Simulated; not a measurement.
Species: Ni I. Configuration: [Ar] 3d8 4s2. Calculated with a radial shooting solver on a logarithmic mesh with Libxc functionals: non-relativistic Kohn-Sham, PBE, spin-unpolarised, spherical densities, point nucleus.

Unscreened Slater integrals over Kohn-Sham orbitals (hartree).

integral      value
F0(4s,4s)   0.31820
F0(4s,3d)   0.40951
G2(4s,3d)  0.045463
F0(4s,3p)   0.41834
G1(4s,3p)  0.020085
F0(4s,3s)   0.41944
G0(4s,3s)  0.014452
F0(3d,3d)   0.94168
F2(3d,3d)   0.42448
F4(3d,3d)   0.26210
F0(3d,3p)    1.0355
F2(3d,3p)   0.48092
G1(3d,3p)   0.59424
G3(3d,3p)   0.35865
F0(3d,3s)    1.0539
G2(3d,3s)   0.44769
F0(3p,3p)    1.1559
F2(3p,3p)   0.57703
F0(3p,3s)    1.1780
G1(3p,3s)   0.77934
F0(3s,3s)    1.2020

Derived for the open shells (J is the average intra-shell exchange parameter used in DFT+U). 3d: Racah B = F2/49 - 5 F4/441 = 0.005691 hartree, C = 35 F4/441 = 0.02080 hartree, C/B = 3.66, F4/F2 = 0.617, J = (F2 + F4)/14 = 0.04904 hartree.

Time and hardware: the calculation behind this took 0.11 s of wall time on one thread (processor not recorded).
